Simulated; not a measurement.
The structure below was handed to an optimiser as a first guess. C3H11Si2, drawn as CC[SiH2][SiH]C.

```xyz
16

C     -1.5684     1.1313     0.2832
Si     0.1376     0.5470     0.7954
Si     1.2377    -0.2729    -0.9680
C      2.9331    -0.8343    -0.4269
C     -2.4416    -0.0357    -0.1597
H     -1.4662     1.8596    -0.5487
H     -2.0437     1.6403     1.1479
H      0.0144    -0.4943     1.8261
H      0.8938     1.6833     1.3416
H      0.4971    -1.4184    -1.5163
H      2.8315    -1.6199     0.3499
H      3.4923     0.0282    -0.0098
H      3.4820    -1.2449    -1.2990
H     -3.4499     0.3401    -0.4331
H     -2.5498    -0.7727     0.6645
H     -2.0000    -0.5365    -1.0471
```
Charge 0, spin multiplicity 2.

Q: Does this structure survive relaxation with PBE-D3(BJ)/def2-TZVP, unrestricted as run, and what comes out?

A: After 15 energy evaluations the energy has fallen by 4.49 kcal/mol and the intended bonds are there. The end point (C1): minimum.

Final geometry:
```xyz
16

C     -1.6353     1.1482     0.3168
Si     0.0724     0.5553     0.8844
Si     1.2525    -0.4463    -0.8676
C      3.0640    -0.8547    -0.4999
C     -2.5287     0.0179    -0.2102
H     -1.4881     1.9179    -0.4577
H     -2.1152     1.6548     1.1702
H     -0.0974    -0.3901     2.0444
H      0.8951     1.7097     1.3791
H      0.5603    -1.6497    -1.4469
H      3.1346    -1.6563     0.2519
H      3.5910     0.0271    -0.1108
H      3.5798    -1.1946    -1.4089
H     -3.5195     0.3921    -0.5084
H     -2.6841    -0.7600     0.5522
H     -2.0815    -0.4709    -1.0885
```

Another start of this set ends 7.21 kcal/mol lower at this level (C[SiH]C[SiH2]C; C1). At the end point <S²> = 0.75. Bonds are judged by distance (1.2 times the sum of covalent radii, 1.32 for bridging hydrogen, 1.5 where pieces are held stiffly; atoms across a flat four-ring of two O, N, S or halogen bridges, and doubly bridged s-block atoms, are not joined).
